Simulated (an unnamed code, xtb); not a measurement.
CH3Cl2Si+: 4 structures ranked

4 gas-phase structures of CH3Cl2Si+, found in a search over its isomers (lower ones may exist). Each was relaxed with GFN2-xTB:

A. `C[Si+](Cl)Cl`, a singlet
B. a singlet given by its coordinates
C. `[SiH2+]C(Cl)Cl`, a singlet
D. `Cl[CH+][SiH2]Cl`, a singlet

B (Å):

```xyz
7

C     0.2505    0.4616    0.8160
Cl   -1.4910    3.0715   -0.2917
Cl    0.9849    0.1667   -0.8326
Si    0.1463    2.2965    0.3971
H     0.9545    0.1227    1.5744
H    -0.6765   -0.1043    0.8977
H     1.4208    2.9709    0.5436
```

Close contacts (Å): C1–Cl3 1.83, C1–Si4 1.89, Cl2–Si4 1.94, Cl3–Si4 2.60, C1–H5 1.09, C1–H6 1.09, Si4–H7 1.45.

Q: Estimate their order in r2SCAN-D4/def2-SVP//GFN2-xTB energy at these geometries, lowest first.

A: Calculated order at r2SCAN-D4/def2-SVP//GFN2-xTB: A (0.0), B (44.8), D (77.8), C (99.5) kcal/mol.

Energies above the lowest of each column, in kcal/mol; the last columns are at r2SCAN-D4/def2-SVP geometries and were run for some of them only (a dash: not run or not comparable):

```
structure  GFN2-xTB  HF/STO-3G  r2SCAN-D4/def2-SVP//GFN2-xTB  r2SCAN-D4/def2-SVP  CCSD(T)/def2-TZVP
        A       0.0        0.0                           0.0                 0.0                0.0
        B      35.3       39.6                          44.8                40.0               38.1
        D      75.3       83.2                          77.8                74.9               76.8
        C      75.3       83.2                          99.5                   –                  –
```

Every level run on A puts it lowest or level with the lowest. Flexible structures stand in one conformer each, not always the lowest. Frequencies (r2SCAN-D4/def2-SVP) were run for A, B, D alone. Large T1 diagnostics make some coupled-cluster values less sure.

Over these structures GFN2-xTB departs from r2SCAN-D4/def2-SVP//GFN2-xTB by 7.8 kcal/mol on average once a common shift is removed. The r2SCAN-D4/def2-SVP//GFN2-xTB energy: about 1 s on a shared host (unnamed code).

Hardware used for the timed runs behind this: 2 threads of Intel Xeon Platinum 8488C (Sapphire Rapids). The machines were shared, and the unnamed code was a development build.
